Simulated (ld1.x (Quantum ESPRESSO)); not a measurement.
## Building the PAW potential for Ce (Z = 58) (PBE, scalar-relativistic).

The input file (ld1.x (Quantum ESPRESSO) 7.5):

```
&input
   title='Ce', zed=58., rel=1, dft='PBE', iswitch=3,
   config='[Xe] 4f1 5d1 6s2 6p0',
   nld=4, rlderiv=4.85, eminld=-4.0, emaxld=5.0, deld=0.02
 /
 &inputp
   pseudotype=3, lpaw=.true., tm=.true., lloc=-1, rcloc=4.10,
   nlcc=.false.,
   which_augfun='PSQ', rmatch_augfun_nc=.true.,
   file_pseudopw='Ce.UPF', file_wfcaegen='ae.wfc', file_wfcncgen='nc.wfc', file_beta='beta', file_chi='chi', file_wfcusgen='us.wfc'
 /
8
6S  1  0   2.00   0.00  3.75  4.45  0.0
6S  1  0   0.00   0.15  3.75  4.45  0.0
5P  2  1   6.00   0.00  2.90  3.35  0.0
6P  3  1   0.00   0.00  2.90  3.35  0.0
5D  3  2   1.00   0.00  2.05  2.85  0.0
5D  3  2   0.00   0.60  2.05  2.85  0.0
4F  4  3   1.00   0.00  1.05  1.35  0.0
4F  4  3   0.00   2.25  1.05  1.35  0.0
 &test
   configts(1)='4f1 5p6 5d1 6s2 6p0'
 /
```

Command:

```bash
ld1.x < Ce.in > Ce.out
```

Output (shortened: banner, matrices, multipoles, cross overlaps and the repeated all-electron block are left out):

```
[... start of the log left out ...]
     s(5D/5D) =  1.000000  <r> =   2.9518  <r2> =   10.5529  r(max) =   2.1480
     s(6S/6S) =  1.000000  <r> =   4.3478  <r2> =   21.4049  r(max) =   3.7231
     s(6P/6P) =  1.000000  <r> =   5.9220  <r2> =   40.2248  r(max) =   4.9016

     ------------------------ End of All-electron run ------------------------

     --------------------- Generating PAW atomic setup --------------------

      Generating local potential from pseudized AE potential:
      Matching radius rcloc =   4.1000

      Local pseudo, rcloc= 4.115 Estimated cut-off energy=     3.75 Ry

      Computing core charge for PAW:

       r > 1.16 : true rho core
       r < 1.16 : rho core = a sin(br)/r    a=  11.94  b=   2.26

      Integrated core pseudo-charge :   9.12
      Wfc-us  6S rcutus= 4.435  Estimated cut-off energy=     6.43 Ry
      Wfc-us  6S rcutus= 4.435  Estimated cut-off energy=     3.49 Ry
      Wfc-us  5P rcutus= 3.369  Estimated cut-off energy=     7.81 Ry
      Wfc-us  6P rcutus= 3.369  Estimated cut-off energy=    14.63 Ry
      Wfc-us  5D rcutus= 2.828  Estimated cut-off energy=    14.24 Ry
      Wfc-us  5D rcutus= 2.828  Estimated cut-off energy=    18.58 Ry
      Wfc-us  4F rcutus= 1.336  Estimated cut-off energy=    88.02 Ry
      Wfc-us  4F rcutus= 1.336  Estimated cut-off energy=   137.30 Ry

     Required augmentation: PSQ   radius:    4.450000

 %%%%%%%%%%%%%%%%%%%%%%%%%%%%%%%%%%%%%%%%%%%%%%%%%%%%%%%%%%%%%%%%%%%%%%%%%%%%%%
     Error in routine find_q (1):
     too many iterations
 %%%%%%%%%%%%%%%%%%%%%%%%%%%%%%%%%%%%%%%%%%%%%%%%%%%%%%%%%%%%%%%%%%%%%%%%%%%%%%

     stopping ...
```

The run stopped because no Bessel wave vectors were found for the pseudised augmentation function at its matching radius.

The run took about 0.24 s on one core of a shared server CPU.
